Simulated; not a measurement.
Reactions of C2H7B2F, SMILES `CBB(C)F`.

Computed with an electronic-structure code on PBE0-D4/def2-TZVP structures; ΔE is electronic, products minus reactants. CBS: MP2 limit from def2 TZ/QZ plus the TZ coupled-cluster correction, frozen cores. This one scheme is used for every species. Functionals use def2-TZVPP. B3LYP here is the variant with VWN-RPA as its local correlation; programs differ in this. Elements past krypton have def2 core potentials. For Ge, Sn outer-core shells are correlated without core-valence functions, which leaves a few kJ/mol of doubt a bond. Scalar relativity is left out up to krypton. Each species was taken in one conformer, which may not be the lowest. Close contacts that the SMILES don't draw, and that count in the energies: Cl···B 2.13 Å in `BC(C)Cl`; Cl···B 2.30 Å in `CBC(C)Cl`; Al···F 2.01 Å in `CB(F)[NH][AlH2]`.

| reaction | HF/CBS(def2) (kJ/mol) | r2SCAN-D4 (kJ/mol) | B3LYP-D4 (kJ/mol) |
| --- | --- | --- | --- |
| `CBB(C)F` + `BC(C)Cl` → `CBC(C)Cl` + `BB(C)F` | -6 | 5 | 2 |
| `CBB(C)F` + `[SH][GeH3]` → `CB[S][GeH3]` + `CBF` | -116 | -126 | -122 |
| `CBB(C)F` + `[SiH3][SiH2]Cl` → `CB[SiH2][SiH2]Cl` + `CBF` | -8 | -21 | -19 |
| `CBB(C)F` → `BCB(C)F` | -47 | -48 | -45 |
| `CBB(C)F` + propane → `CBC(C)C` + `CBF` | -18 | -21 | -20 |
| `CBB(C)F` + `CCSCC` → `CBSCC` + `CCB(C)F` | -174 | -183 | -174 |
| `CBB(C)F` + `[NH2][AlH2]` → `CB(F)[NH][AlH2]` + `BC` | -146 | -147 | -139 |
| `CBB(C)F` + `[CH3][GeH]([F])[Cl]` → `[CH3][Ge]([CH3])([F])[Cl]` + `BB(C)F` | 0 | 4 | 2 |
| `CBB(C)F` + `[CH3][Sn][OH]` → `CBBF` + `C[CH2][Sn][OH]` | 69 | 73 | 67 |
| `CBB(C)F` + H₂ → `CBBC` + H–F | 116 | 123 | 121 |

Task: Give the CCSD(T)/CBS values in the same order. (An estimate is asked.)

Result: the program gave: 2, -126, -20, -49, -24, -176, -148, -2, 66, 114 kJ/mol.

Largest T1 diagnostic: 0.016, for `[CH3][Sn][OH]`.

Wall times of runs on species here (2 to 16 atoms): PBE0-D4/def2-TZVPP single point (26 runs), 0.05 to 16 s each on 2 to 4 threads; PBE0-D4/def2-TZVP vibrational analysis (19 runs), 0.15 s to 4.8 min each on 2 to 4 threads, plus one NVIDIA H100 GPU for 2 of the runs. They ran on various AMD EPYC, Arm Neoverse and Intel Xeon processors (where recorded). Some hosts and some GPUs were shared, so the times are rough. The program was a development build.
